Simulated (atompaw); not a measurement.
Pseudopotential generation for tellurium: PAW (atompaw), LDA (PW92), scalar-relativistic.

Input for atompaw 4.2.0.5:

```
Te 52
LDA-PW scalarrelativistic loggrid 1500 logderivrange -14 5 476
5 5 4 0 0 0
5 1 4
0 0 0
c
c
c
v
v
c
c
v
v
c
v
2
1.50 1.10 1.00 1.45
n
n
y
-2.4
n
custom rrkj vanderbiltortho gaussian
bessel
1.30
1.50
1.50
1.50
1.50
1.50
PWSCFOUT
UPFDX 0.0125d0 UPFXMIN -7.d0 UPFZMESH 52.d0
END
```

Command:

```bash
atompaw < Te.input > Te.log
```

The program printed (summary file):

```
Completed calculations for Te (AE)

 Exchange-correlation type: LDA, Perdew-Wang correlation

 Radial integration grid is logarithmic
 r0 =   1.6774151E-04 h =   8.7225585E-03   n =      1500 rmax =   8.0000000E+01

 Scalar relativistic calculation

 AEatom converged in  29 iterations
   nz     =  52.00
   delta  =       4.239910718967E-15

 All Electron Orbital energies:
  n  l      occupancy      energy
  1  0      2.0000000E+00 -2.3220752E+03
  2  0      2.0000000E+00 -3.5616075E+02
  3  0      2.0000000E+00 -7.0839352E+01
  4  0      2.0000000E+00 -1.2053431E+01
  5  0      2.0000000E+00 -1.1287636E+00
  2  1      6.0000000E+00 -3.1990650E+02
  3  1      6.0000000E+00 -5.9053525E+01
  4  1      6.0000000E+00 -8.3933169E+00
  5  1      4.0000000E+00 -4.4915811E-01
  3  2      1.0000000E+01 -4.1181012E+01
  4  2      1.0000000E+01 -3.0649366E+00

 Total energy
   Total                    :   -13577.69734323438934

 ---
 Completed calculations for Te (SC)

 Exchange-correlation type: LDA, Perdew-Wang correlation

 Radial integration grid is logarithmic
 r0 =   1.6774151E-04 h =   8.7225585E-03   n =      1500 rmax =   8.0000000E+01

 Scalar relativistic calculation

 SCatom converged in   5 iterations
   nz     =  52.00
   delta  =       8.405805829183E-16

 Valence Electron Orbital energies:
  n  l      occupancy      energy
   4  0      2.0000000E+00 -1.2053431E+01
   5  0      2.0000000E+00 -1.1287636E+00
   4  1      6.0000000E+00 -8.3933169E+00
   5  1      4.0000000E+00 -4.4915812E-01
   4  2      1.0000000E+01 -3.0649366E+00

 Total energy
   Total                    :   -13577.69734325144964
   Valence                  :     -824.74335622529441

 PAW parameters:
       lmax =            2
         rc =    1.5115772873059228
        irc =         1045
   rc_shape =    1.1041774000432660
    rc_vloc =    1.0031421081330201
    rc_core =    1.4597416861680121
   Vloc: truncated form - Vps(r)=A.sin(qr)/r for r<rc
   Projector type: RRKJ pseudization + Vanderbilt ortho.
   Gaussian compensation charge shape with gausstol =   1.0000E-04

 Number of basis functions     6
 No.   n  nodes  l      Energy         Cp coeff         Occ
  1    4    3    0   -0.1205343E+02  0.1841976E+00  0.2000000E+01
  2    5    4    0   -0.1128764E+01  0.1570400E+01  0.2000000E+01
  3    4    2    1   -0.8393317E+01  0.1273847E+01  0.6000000E+01
  4    5    3    1   -0.4491581E+00 -0.5845299E+01  0.4000000E+01
  5    4    1    2   -0.3064937E+01 -0.5904091E+02  0.1000000E+02
  6  999    2    2   -0.2400000E+01 -0.3716496E+01  0.0000000E+00

 Eigenvalues of overlap operator (in the basis of projectors):
    1        2.52025926E-01
    2        3.34279506E-01
    3        1.19581410E+00
    4        4.32841502E+01
    5        5.00611459E+02
    6        1.89802209E+03

 Orbital leakage outside PAW augmentation regions
   orb  is_core?  %out_of_sphere
   1 0    T           0.00
   2 0    T           0.00
   3 0    T           0.00
   4 0    F           0.95
   5 0    F          79.70
   2 1    T           0.00
   3 1    T           0.00
   4 1    F           2.24
   5 1    F          91.11
   3 2    T           0.00
   4 2    F           9.47

 Summary of PAW energies
   Total valence energy     :   -824.74422914005072
   Smooth energy            :    487.49897068767308
   One center               :  -1312.24319982772386
   Smooth kinetic           :    105.92401349142469
   Vloc energy              :     61.79575406510176
   Smooth exch-corr         :    -26.87717433564130
   One-center xc            :   -312.80094509772857
```

The run took about 2.5 s on one core of a shared server CPU.
